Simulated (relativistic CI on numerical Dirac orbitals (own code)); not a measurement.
# Energy levels of Pu⁸⁵⁺

These numbers are calculated, not measured: Dirac-Coulomb-Breit CI, separate exchange-only KLI orbitals for each configuration, a model potential for QED, unscaled Slater integrals (own radial code, finite nucleus).

Configuration list (outside the closed core 1s2): 2s2.2p5, 2s.2p6, 2s2.2p4.3s, 2s2.2p4.3p, 2p6.3s, 2s2.2p4.3d, 2p6.3p, 2p6.3d, 2s.2p5.3s, 2s.2p5.3p, 2s.2p5.3d, 2s2.2p4.4s, 2s2.2p4.4p, 2s2.2p4.4d, 2s2.2p4.4f, 2s2.2p3.3s2, 2s2.2p3.3s.3p, 2s2.2p4.5s, 2s2.2p3.3s.3d, 2s2.2p4.5p, 2s2.2p3.3p2, 2s2.2p4.5d, 2s2.2p4.5f, 2s2.2p4.5g, 2s.2p5.4s, 2s2.2p3.3p.3d, 2s.2p5.4p, 2s.2p4.3s2, 2s2.2p3.3d2, 2s.2p5.4d, 2s.2p5.4f, 2s.2p4.3s.3p, 2s.2p4.3s.3d, 2s.2p4.3p2, 2s.2p4.3p.3d, 2s.2p5.5s. Levels of other configurations are missing.

The lowest level is 2s2.2p5 2P°_3/2, with 100 % of that term; Hund's rules for 2s2.2p5 give 2P° with J = 3/2, in agreement.

```
No.  Configuration  Term    J   E (Ry)    %  Landé g
  1        2s2.2p5   2P°  3/2     0.00  100    1.275
  2        2s2.2p5   2P°  1/2   320.30  100    0.579
  3         2s.2p6    2S  1/2   372.64  100    1.915
  4     2p4(3P).3s    4P  5/2   998.79   67    1.416
  5     2p4(3P).3s    2P  3/2   999.95   56    1.139
  6     2p4(1S).3s    2S  1/2  1005.77   66    1.968
  7     2p4(3P).3p   2D°  5/2  1013.86   37    1.149
  8     2p4(3P).3p   4P°  3/2  1013.86   30    1.408
  9     2p4(1S).3p   2P°  1/2  1020.36   74    0.630
 10     2p4(3P).3p   4D°  7/2  1105.09   67    1.291
 11     2p4(3P).3p   2D°  5/2  1105.15   51    1.289
 12     2p4(1D).3p   2P°  1/2  1105.25   51    1.242
 13     2p4(3P).3p   2P°  3/2  1110.31   49    1.287
 14     2p4(1S).3p   2P°  3/2  1113.10   71    1.304
 15     2p4(3P).3d    2F  7/2  1119.67   38    1.064
 16     2p4(3P).3d    4D  3/2  1119.77   31    1.160
 17     2p4(3P).3d    4D  5/2  1119.84   31    1.107
 18     2p4(3P).3d    4P  1/2  1120.27   53    1.721
 19     2p4(1S).3d    2D  3/2  1126.44   70    0.790
 20     2p4(3P).3d    4F  9/2  1139.30   67    1.222
 21     2p4(1D).3d    2F  7/2  1139.33   50    1.217
 22     2p4(3P).3d    2P  1/2  1140.80   64    1.103
 23     2p4(3P).3d    2D  5/2  1143.13   53    1.196
 24     2p4(3P).3d    2P  3/2  1143.20   47    1.190
 25     2p4(1S).3d    2D  5/2  1147.23   70    1.176
 26     2p4(3P).3s    4P  3/2  1321.04   88    1.631
 27     2p4(3P).3s    2P  1/2  1322.03   67    1.277
 28     2p4(1D).3s    2D  5/2  1322.35   67    1.271
 29     2p4(1D).3s    2D  3/2  1323.11   65    0.914
 30     2p4(3P).3p   4P°  1/2  1335.32   51    1.731
 31     2p4(3P).3p   4D°  3/2  1335.72   53    1.103
 32     2p4(1D).3p   2F°  5/2  1336.54   52    1.004
 33     2p4(1D).3p   2P°  3/2  1341.79   46    1.269
 34      2s.2p5.3s   4P°  5/2  1365.89  100    1.540
 35      2s.2p5.3s   2P°  3/2  1368.91   72    1.370
 36      2s.2p5.3s   2P°  1/2  1375.77   88    0.844
 37      2s.2p5.3s   2P°  3/2  1376.85   81    1.363
 38      2s.2p5.3p    2D  5/2  1381.32   44    1.274
 39      2s.2p5.3p    4P  3/2  1381.43   44    1.602
 40      2s.2p5.3p    2P  1/2  1390.29   43    1.297
 41      2s.2p5.3p    2D  3/2  1390.36   59    0.957
 42     2p4(3P).3p   4D°  5/2  1427.29   54    1.385
 43     2p4(1D).3p   2P°  1/2  1427.70   38    1.517
 44     2p4(3P).3p   2D°  3/2  1427.86   54    1.144
 45     2p4(1D).3p   2F°  7/2  1428.35   67    1.188
 46     2p4(1D).3p   2P°  3/2  1429.24   37    1.338
 47     2p4(1D).3p   2D°  5/2  1429.72   69    1.155
 48     2p4(1D).3p   2P°  1/2  1435.50   87    0.578
 49     2p4(3P).3d    4D  1/2  1441.39   81    0.155
 50     2p4(3P).3d    4F  3/2  1442.40   38    0.868
 51     2p4(3P).3d    4F  5/2  1442.69   57    0.993
 52     2p4(1D).3d    2G  7/2  1442.87   60    0.960
 53     2p4(1D).3d    2P  1/2  1444.75   36    1.661
 54     2p4(1D).3d    2F  5/2  1444.88   48    1.035
 55     2p4(1D).3d    2D  3/2  1445.38   36    1.157
 56     2p4(3P).4s    4P  5/2  1448.03   67    1.417
 57     2p4(3P).4s    2P  3/2  1448.52   55    1.137
 58     2p4(3P).4p   2D°  5/2  1454.18   37    1.152
 59     2p4(3P).4p   4P°  3/2  1454.22   30    1.405
 60     2p4(1S).4s    2S  1/2  1454.84   66    1.982
 61     2p4(1S).4p   2P°  1/2  1460.82   74    0.647
 62     2p4(3P).3d    4D  7/2  1461.52   45    1.280
 63     2p4(1D).3d    2G  9/2  1462.88   67    1.142
 64     2p4(3P).3d    2P  3/2  1462.88   47    1.289
 65     2p4(3P).3d    2F  5/2  1462.93   46    1.129
 66     2p4(1D).3d    2D  5/2  1463.99   59    1.226
 67     2p4(1D).3d    2F  7/2  1464.53   73    1.119
 68     2p4(3P).3d    2D  3/2  1466.78   62    0.911
 69     2p4(1D).3d    2P  1/2  1467.21   59    1.214
 70      2s.2p5.3p    4D  7/2  1472.42   99    1.379
```

Energies count from the lowest computed level; ° marks odd parity. Percentages are summed over parent terms; the parents shown are those of the largest component, closed shells are left out there.

The mean weight of the leading LS term, summed over parents, in these 70 levels is 59 %, and that of the leading jj configuration (from the same eigenvectors) 100 %, so the LS labels are nominal.

At this charge energies of transitions that change n are usually good to better than 1 %, and those within a shell (Δn = 0) to a few per cent.

LS names give the leading component of a level, which can be under half, so a name can repeat, a term be missing and a line seem to break the LS rules.

Time and hardware: the calculation behind this needed 10 s (wall time) on one thread (processor not recorded).
